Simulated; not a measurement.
A set of 12 reactions (carbene extrusion), with CCSD(T)/CBS values in kJ/mol:

```csv
reaction,ΔE
`C[CH](C)[Ge][OH]` → `[CH2]` (triplet) + `C[CH2][Ge][OH]`,432.9
`CN([SiH3])CN` → `[CH2]` (triplet) + `NCN[SiH3]`,407.1
`COCC(F)(F)F` → `[CH2]` (triplet) + `OCC(F)(F)F`,387.8
`CCCSCCC` → `CCCSCC` + `[CH2]` (triplet),435.8
`CO[SiH](C)N` → `[CH2]` (triplet) + `C[SiH](N)O`,377.3
`C[SiH2]C(F)(F)Cl` → `F[C]F` + `C[SiH2]Cl`,96.9
`COCCOC(C)=O` → `COCCOC=O` + `[CH2]` (triplet),460.6
`COC(C)(OC)OC` → `COC(OC)OC` + `[CH2]` (triplet),449.4
`CO[SiH](C)N` → `[CH2]` (triplet) + `CO[SiH2]N`,481.4
`C[SiH2]C(F)(F)Cl` → `[CH2]` (triplet) + `FC(F)([SiH3])Cl`,484.8
`FC(F)/C=C/I` → `F/C=C\I` + `[CH]F`,408.4
`O[CH2][GaH][OH]` → `[CH2]` (triplet) + `[OH][GaH][OH]`,285.8
```

Isolated molecules relaxed with PBE0-D4/def2-TZVP; ΔE leaves out vibrations. CCSD(T)/CBS adds triple-zeta CCSD(T) − MP2 to the extrapolated MP2 energy (def2 sets, frozen cores). This one scheme is used for every species. Double bonds are as drawn, so ΔE can hold a change between cis and trans. Functionals use def2-TZVPP. B3LYP here is the variant with VWN-RPA as its local correlation; programs differ in this. Triplets are unrestricted, without spin–orbit coupling. Elements past krypton have def2 core potentials. For Ga, Ge, I outer-core shells are correlated without core-valence functions, which leaves a few kJ/mol of doubt a bond. Scalar relativity is left out up to krypton. Each species was taken in one conformer, which may not be the lowest.

(1) Give the mean, mean absolute and largest difference (level minus CCSD(T)/CBS, kJ/mol) for: B3LYP-D4, ωB97X-V, ωB97M-V, r2SCAN, PBE0, HF/def2-TZVPP, MP2/def2-TZVPP, CCSD/def2-TZVPP, CCSD(T)/def2-TZVPP, HF/def2-QZVPP, MP2/def2-QZVPP, SCS-MP2/def2-QZVPP, HF/CBS(def2), MP2/CBS(def2). (Best estimate.)

The largest T1 diagnostic in the set is 0.018, for `[CH]F` (customary mark 0.02).

CCSD(T)/CBS is a level of theory with its own doubt, and the functionals carry their triple-zeta basis error, so these figures describe this set and don't rank the functionals.

Answers

(1) The program gave:
```csv
level,mean,mean absolute,largest
B3LYP-D4,-5.4,6.2,-12.2
ωB97X-V,10.5,10.5,16.9
ωB97M-V,2.4,3.5,7.2
r2SCAN,-16.8,22.6,-27.9
PBE0,-4.2,9.2,-16.3
HF/def2-TZVPP,-131.7,131.7,-159.4
MP2/def2-TZVPP,3.0,4.8,24.2
CCSD/def2-TZVPP,-20.3,20.3,-25.1
CCSD(T)/def2-TZVPP,-10.1,10.1,-13.1
HF/def2-QZVPP,-132.0,132.0,-159.5
MP2/def2-QZVPP,8.7,9.0,26.2
SCS-MP2/def2-QZVPP,7.7,7.7,10.7
HF/CBS(def2),-132.0,132.0,-159.5
MP2/CBS(def2),13.1,13.1,28.4
```

Wall times of runs on species here (3 to 21 atoms): PBE0-D4/def2-TZVPP single point (25 runs), 0.5 to 7.5 s each on 2 to 4 threads, plus one NVIDIA H100 GPU for 6 of the runs; B97M-V/def2-TZVPP single point (20 runs), 1.1 to 15 s each on 2 to 4 threads, plus one NVIDIA H100 GPU for 5 of the runs; MP2/def2-QZVPP single point (21 runs), 5.5 to 56 s each on 2 to 4 threads, plus one NVIDIA H100 GPU for 6 of the runs; PBE0-D4/def2-TZVP vibrational analysis (15 runs), 1.9 s to 4.4 min each on 2 to 4 threads. They ran on various AMD EPYC, Arm Neoverse and Intel Xeon processors (where recorded). Some hosts and some GPUs were shared, and the program was a development build.
